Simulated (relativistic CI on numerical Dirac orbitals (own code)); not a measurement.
## Sensitivity of the levels of Fr XXXVII to α and to the nuclear radius

Calculated at this level of theory: Dirac-Coulomb-Breit CI, orbitals from a KLI potential per configuration, derivatives by finite differences, unscaled Slater integrals, QED left out (own radial code, finite nucleus).

CI space (outside the closed core [Ar] 3d10 4p6 4d10): 4s²4f⁵, 4s²4f⁴5s, 4s²4f³5s², 4s4f⁴5s², 4f⁵5s². Levels of other configurations are missing.

With x = (α/α₀)² − 1 an excitation energy changes as ω = ω₀ + qx; K = 2q/ω₀ is the relative enhancement. Terms are leading LS components, so labels can repeat. The field-shift factor is F = δν/δ⟨r²⟩ for the transition from the lowest level.

Lowest level 4s²4f⁵ ⁴G°5/2.

```
         Level  ω₀ (cm⁻¹)  q (cm⁻¹)     K  F (GHz/fm²)
 4s²4f⁵ ⁶H°7/2    47714.4     69020  2.89         5.13
 4s²4f⁵ ⁶H°5/2    61146.2     61530  2.01         4.88
 4s²4f⁵ ⁶F°3/2    66234.3     65030  1.96         5.18
 4s²4f⁵ ⁶F°1/2    74378.7     74600  2.01         5.92
 4s²4f⁵ ⁶H°9/2    77085.4     91250  2.37         7.04
4s²4f⁵ ²L°15/2    88400.6     57820  1.31         5.21
4s²4f⁵ ⁶H°11/2    92188.7     86570  1.88         7.02
 4s²4f⁵ ⁶F°7/2    95869.7     94380  1.97         7.53
4s²4f⁵ ⁴I°13/2    99249.8     78120  1.57         6.64
 4s²4f⁵ ⁶F°9/2   115776.7     94470  1.63         7.89
 4s²4f⁵ ⁶F°5/2   127692.0    117000  1.83         9.47
4s²4f⁵ ⁴G°11/2   133088.4    107000  1.61         8.98
 4s²4f⁵ ⁴I°9/2   137101.1    115500  1.68         9.55
```

At this charge energies of transitions that change n are usually good to better than 1 %, and those within a shell (Δn = 0) to a few per cent. Terms inside the open d or f shell come out 10 to 20 % too wide with unscaled integrals.
